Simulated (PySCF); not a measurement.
# Ionisation energy of Es⁹⁷⁺ by level of theory

Es⁹⁷⁺ 1s2 → Es⁹⁸⁺ 1s1 [1s1/2^1, M_J = 1/2], as a difference of total energies. All numbers are calculated (PySCF 2.14, the two-component X2C-1e Hamiltonian, in an even-tempered Gaussian basis (14 s from 430 bohr⁻², ratio 2.4; 12 p from 570 bohr⁻², ratio 2.4; 3 d from 1800 bohr⁻², ratio 2.6; 3 f from 2600 bohr⁻², ratio 2.6)). Correlated levels: nothing frozen; the 26 highest virtual spinors dropped. "Screened" scales the spin-orbit matrix elements by Boettger's factors to mimic the two-electron term; Breit and QED terms are absent.

```json
{"method": "GHF (screened spin-orbit)", "ionisation energy (eV)": "154860.0", "difference from reference (eV)": "+516.0"}
{"method": "GMP2 (screened spin-orbit)", "ionisation energy (eV)": "154863.1", "difference from reference (eV)": "+519.1"}
```

Reference: 154344 ± 6 eV (theoretical estimate listed by NIST; NIST Atomic Spectra Database, ionization energies).

For this ion Breit and QED terms and the two-electron picture change, all absent here, outweigh the correlation shift from GHF to GMP2.
